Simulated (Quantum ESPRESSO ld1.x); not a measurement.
Results of a calculation; reference values are marked as such.
The lawrencium ion Lr4+, 99 electrons, occupied as [Xe] 4f14 5d10 5f13 6s1.75 6p6 7p0.25 (fractional occupations, a model configuration).

Code: ld1.x of Quantum ESPRESSO 7.5. Model: Dirac Kohn-Sham, PW86 exchange with PBE correlation, spin-unpolarised, spherical densities, point nucleus; open shells fill j = l - 1/2 first.

Energy parts (eV):
| part | energy |
|---|---|
| total | -1028105 |
| kinetic | 1367530 |
| electron-nucleus | -2751248 |
| Hartree | 371788 |
| exchange-correlation | -16177 |

Orbitals (lengths in bohr, moments of r in powers of bohr):
[
 {"orbital": "1s1/2", "occ.": "2", "eigenvalue (eV)": "-153914", "<r^4>": "1.033e-07"},
 {"orbital": "2s1/2", "occ.": "2", "eigenvalue (eV)": "-30099.6", "<r^4>": "0.00001316"},
 {"orbital": "2p1/2", "occ.": "2", "eigenvalue (eV)": "-29095.9", "<r^4>": "7.258e-06"},
 {"orbital": "2p3/2", "occ.": "4", "eigenvalue (eV)": "-22249.0", "<r^4>": "0.00001721"},
 {"orbital": "3s1/2", "occ.": "2", "eigenvalue (eV)": "-7892.76", "<r^4>": "0.0004692"},
 {"orbital": "3p1/2", "occ.": "2", "eigenvalue (eV)": "-7442.53", "<r^4>": "0.0003903"},
 {"orbital": "3p3/2", "occ.": "4", "eigenvalue (eV)": "-5818.44", "<r^4>": "0.0007290"},
 {"orbital": "3d3/2", "occ.": "4", "eigenvalue (eV)": "-5151.33", "<r^4>": "0.0004478"},
 {"orbital": "3d5/2", "occ.": "6", "eigenvalue (eV)": "-4848.07", "<r^4>": "0.0005297"},
 {"orbital": "4s1/2", "occ.": "2", "eigenvalue (eV)": "-2171.55", "<r^4>": "0.009033"},
 {"orbital": "4p1/2", "occ.": "2", "eigenvalue (eV)": "-1963.24", "<r^4>": "0.008967"},
 {"orbital": "4p3/2", "occ.": "4", "eigenvalue (eV)": "-1516.69", "<r^4>": "0.01549"},
 {"orbital": "4d3/2", "occ.": "4", "eigenvalue (eV)": "-1200.63", "<r^4>": "0.01525"},
 {"orbital": "4d5/2", "occ.": "6", "eigenvalue (eV)": "-1123.07", "<r^4>": "0.01755"},
 {"orbital": "4f5/2", "occ.": "6", "eigenvalue (eV)": "-707.181", "<r^4>": "0.01574"},
 {"orbital": "4f7/2", "occ.": "8", "eigenvalue (eV)": "-685.260", "<r^4>": "0.01681"},
 {"orbital": "5s1/2", "occ.": "2", "eigenvalue (eV)": "-542.759", "<r^4>": "0.1434"},
 {"orbital": "5p1/2", "occ.": "2", "eigenvalue (eV)": "-455.894", "<r^4>": "0.1641"},
 {"orbital": "5p3/2", "occ.": "4", "eigenvalue (eV)": "-337.910", "<r^4>": "0.2864"},
 {"orbital": "5d3/2", "occ.": "4", "eigenvalue (eV)": "-213.773", "<r^4>": "0.4242"},
 {"orbital": "5d5/2", "occ.": "6", "eigenvalue (eV)": "-196.484", "<r^4>": "0.4968"},
 {"orbital": "6s1/2", "occ.": "1.75", "eigenvalue (eV)": "-114.232", "<r^4>": "3.172"},
 {"orbital": "6p1/2", "occ.": "2", "eigenvalue (eV)": "-87.1968", "<r^4>": "4.756"},
 {"orbital": "6p3/2", "occ.": "4", "eigenvalue (eV)": "-67.1481", "<r^4>": "9.426"},
 {"orbital": "5f5/2", "occ.": "6", "eigenvalue (eV)": "-57.9204", "<r^4>": "2.060"},
 {"orbital": "5f7/2", "occ.": "7", "eigenvalue (eV)": "-55.1168", "<r^4>": "2.327"},
 {"orbital": "6d3/2", "occ.": "0", "eigenvalue (eV)": "-37.7677", "<r^4>": "30.63"},
 {"orbital": "7s1/2", "occ.": "0", "eigenvalue (eV)": "-36.4813", "<r^4>": "77.83"},
 {"orbital": "6d5/2", "occ.": "0", "eigenvalue (eV)": "-36.1386", "<r^4>": "35.93"},
 {"orbital": "7p1/2", "occ.": "0.25", "eigenvalue (eV)": "-29.5920", "<r^4>": "128.5"},
 {"orbital": "7p3/2", "occ.": "0", "eigenvalue (eV)": "-25.7097", "<r^4>": "212.1"}
]

The highest occupied level is 7p1/2 at -29.592 eV. The configuration is held as typed, so some empty levels lie below it. Summed over all electrons, <r^2> = 45.02 bohr^2, which gives a Langevin (diamagnetic) susceptibility term of -35.7 x 10^-6 cm^3/mol. The density falls to 0.001 e/bohr^3 at r = 3.36 bohr.

Cost: the calculation behind this took 1.2 s of wall time on one thread (processor not recorded).
